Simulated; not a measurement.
Program: an electronic-structure code.

input.yaml

```yaml
crystal:
  periodic: [false, false, false]
  atoms:
    - { symbol: Al, position_ang: [-0.04537, -1.3e-05, -0.02623] }
    - { symbol: Cl, position_ang: [-0.012253, -0.348307, 2.056978] }
    - { symbol: Cl, position_ang: [1.775348, 0.348178, -1.039096] }
    - { symbol: "N", position_ang: [-1.567862, 4.5e-05, -0.905243] }
    - { symbol: H, position_ang: [-2.466346, -0.161472, -0.490904] }
    - { symbol: H, position_ang: [-1.658417, 0.161568, -1.890504] }
magnetization:
  spin_polarized: true
  initial_magnetization: 1
basis:
  gaussian: { orbitals: cc-pVDZ }
hamiltonian:
  xc: hf
md:
  timestep: 0.5
  n_steps: 25
  ensemble: nvt_nose_hoover
  temperature: 700.0
  initial_velocities: maxwell_boltzmann
  seed: 573302
```

Launched with:

```bash
$ dft run input.yaml --threads 1 --pin off --max-ram 2048MiB --backend cpu --events-out ev --progress --plain --runs-dir out
```

Q: What happens when this is run?

A: The input was rejected before any iteration.

```
Error: a molecule whose nuclei and cores have a total charge of 56 cannot have a net charge of 0 together with 1 unpaired electrons
```

Cost: the run behind this (6 atoms in its input) lasted 0.03 s of wall time on one thread of Arm Neoverse V1. The host was shared, so the time is rough. The program was a development build.
